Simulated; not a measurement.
Reaction (substitution at a C–C bond): `CCCCOCCCC` + H–F → `CCCF` + `CCCCOC`

Isolated molecules relaxed with PBE0-D4/def2-TZVP; ΔE leaves out vibrations. CBS: MP2 limit from def2 TZ/QZ plus the TZ coupled-cluster correction, frozen cores. This one scheme is used for every species. DFT in def2-TZVPP. Each species was taken in one conformer, which may not be the lowest.

`CCCCOCCCC`:

Z-matrix (Å, degrees):
```
C
C 1 1.519
H 1 1.092 2 111.6
H 1 1.094 2 111.1 3 120.2
H 1 1.093 2 111.1 3 -120.2
C 2 1.520 1 112.9 3 -180.0
H 2 1.096 1 109.5 3 58.0
H 2 1.096 1 109.5 3 -57.8
C 6 1.517 2 112.4 1 -179.1
H 6 1.095 2 110.1 1 -58.0
H 6 1.096 2 109.5 1 58.7
O 9 1.409 6 112.9 2 178.8
H 9 1.100 6 110.0 2 -56.8
H 9 1.094 6 109.7 2 60.4
C 12 1.409 9 114.4 6 85.4
C 15 1.517 12 112.9 9 85.4
H 15 1.100 12 110.8 9 -38.5
H 15 1.095 12 106.3 9 -154.3
C 16 1.520 15 112.4 12 178.8
H 16 1.096 15 109.7 12 -59.1
H 16 1.095 15 108.5 12 56.8
C 19 1.519 16 112.9 15 -179.1
H 19 1.096 16 109.4 15 58.6
H 19 1.096 16 109.3 15 -57.0
H 22 1.093 19 111.1 16 59.8
H 22 1.094 19 111.1 16 -59.8
H 22 1.092 19 111.6 16 -180.0
```

H–F:

```xyz
2

F     0.202    0.358    0.206
H    -0.202   -0.358   -0.206
```

`CCCF`:

```xyz
11

C     1.165    0.267   -0.479
C    -0.046   -0.596   -0.172
C    -1.093    0.120    0.642
F    -1.590    1.208   -0.061
H     0.874    1.161   -1.034
H     1.897   -0.278   -1.078
H     1.661    0.591    0.441
H    -0.506   -0.951   -1.099
H     0.253   -1.489    0.390
H    -0.676    0.502    1.580
H    -1.939   -0.536    0.871
```

`CCCCOC`:

```xyz
18

C     2.855   -0.167    0.689
C     1.384   -0.538    0.761
C     0.523    0.294   -0.175
C    -0.938   -0.078   -0.103
O    -1.667    0.730   -0.989
C    -3.035    0.438   -0.976
H     3.009    0.883    0.956
H     3.248   -0.309   -0.322
H     3.457   -0.775    1.368
H     1.262   -1.601    0.520
H     1.026   -0.417    1.790
H     0.866    0.172   -1.208
H     0.627    1.357    0.066
H    -1.316    0.052    0.925
H    -1.075   -1.142   -0.361
H    -3.524    1.106   -1.686
H    -3.230   -0.602   -1.275
H    -3.473    0.597    0.020
```

| level | ΔE (kJ/mol) |
| --- | --- |
| PBE-D4 | 32.0 |
| r2SCANh-D4 | 31.1 |
| r2SCAN0-D4 | 33.9 |
| CCSD/CBS(def2) | 41.9 |

Problem. What does CCSD(T)/CBS give? (Estimate.)

Solution. The calculation gave: +45.4 kJ/mol. The listed levels differ from it by -13.4, -14.3, -11.5, -3.5 kJ/mol.

Largest T1 diagnostic among the species: 0.010.

The D4 term adds +12.3 kJ/mol with B3LYP and +7.4 kJ/mol with PBE0; it sums over pairs of atoms, weighted by their polarisabilities, and B3LYP, whose exchange is more repulsive, gets the larger term. Leaving LDA and LC-ωPBE aside and taking each functional with its dispersion term where it has one, the values, not all of them listed here, spread over 15.1 kJ/mol, from BLYP-D4 to PBE-QIDH. LDA lies +13.5 kJ/mol from PBE without D4. At CCSD(T), def2-SVP lies −13.8 kJ/mol from the extrapolated value and def2-TZVPP −3.7 kJ/mol.

B3LYP here is the variant with VWN-RPA as its local correlation; programs differ in this.

CCSD(T)/CBS has its own doubt, a few kJ/mol and more with outer-core shells, so smaller differences from it don't rank the levels.

Wall times of runs on species here (2 to 27 atoms): CCSD(T)/def2-SVP single point (4 runs), 0.15 to 8.5 s each on 2 to 5 threads, plus one NVIDIA H100 GPU for 2 of the runs; r2SCAN0-D4/def2-TZVPP single point (4 runs), 0.45 to 7.5 s each on 2 to 5 threads, plus one NVIDIA H100 GPU for 2 of the runs; BLYP-D4/def2-TZVPP single point (4 runs), 0.15 to 11 s each on 2 to 5 threads, plus one NVIDIA H100 GPU for 2 of the runs; LC-wPBE/def2-TZVPP single point (3 runs), 1.6 to 8 s each on 2 to 5 threads, plus one NVIDIA H100 GPU for 2 of the runs; PBE0-D4/def2-TZVP relaxation (4 runs), 0.76 to 49 s each on 2 to 5 threads, plus one NVIDIA H100 GPU for 2 of the runs; PBE0-D4/def2-TZVP vibrational analysis (2 runs), 1.2 to 71 s each on 2 to 4 threads. They ran on AMD EPYC 7R13 or Intel Xeon Platinum 8175M (where recorded). Some hosts and some GPUs were shared, and the program was a development build.
